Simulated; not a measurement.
Species: Ti. Configuration: [Ar] 3d2 4s2. Calculated with a radial shooting solver on a logarithmic mesh with Libxc functionals: scalar-relativistic Kohn-Sham, r2SCAN, spin-polarised, spherical densities, finite nucleus; open shells are filled with parallel spins first; meta-GGA in the generalised Kohn-Sham scheme; Fermi nuclear charge, rms radius 3.5921 fm.

Normalised radial functions P(r) = r R(r), r in bohr:

r,3p down,4s down,3d down
0.003432,0.0015,0.0175,0.0000
0.004505,0.0024,0.0223,0.0000
0.005913,0.0041,0.0283,0.0000
0.007823,0.0069,0.0357,0.0000
0.01027,0.0115,0.0441,0.0001
0.01348,0.0189,0.0534,0.0001
0.01769,0.0309,0.0631,0.0003
0.02322,0.0499,0.0718,0.0006
0.03048,0.0790,0.0773,0.0014
0.04001,0.1222,0.0767,0.0029
0.05251,0.1832,0.0661,0.0060
0.06948,0.2661,0.0405,0.0123
0.0912,0.3616,-0.0004,0.0242
0.1197,0.4563,-0.0535,0.0460
0.1571,0.5182,-0.1063,0.0835
0.2062,0.5000,-0.1367,0.1439
0.2707,0.3517,-0.1189,0.2331
0.3553,0.0522,-0.0389,0.3511
0.4664,-0.3574,0.0860,0.4883
0.6171,-0.7741,0.2032,0.6270
0.81,-1.0123,0.2275,0.7227
1.063,-0.9869,0.1180,0.7431
1.396,-0.7431,-0.0954,0.6805
1.832,-0.4300,-0.3277,0.5609
2.404,-0.1848,-0.5107,0.4287
3.156,-0.0611,-0.5673,0.3107
4.143,-0.0136,-0.4883,0.2074
5.481,-0.0016,-0.3131,0.1150
7.195,-0.0001,-0.1470,0.0514
9.443,0.0000,-0.0470,0.0164
12.4,0.0000,-0.0094,0.0035

3p down: eigenvalue -38.739 eV, 1 radial node at r = 0.369 bohr, <r> = 1.09 bohr, 90 % of the charge inside 1.67 bohr. 4s down: eigenvalue -4.243 eV, 3 radial nodes at r = 0.0910, 0.389, 1.25 bohr, <r> = 3.71 bohr, 90 % of the charge inside 5.59 bohr. 3d down (empty): eigenvalue -2.813 eV, 0 radial nodes, <r> = 1.76 bohr, 90 % of the charge inside 3.31 bohr.

Time and hardware: the run behind this needed 0.24 s of wall time on one thread (processor not recorded).
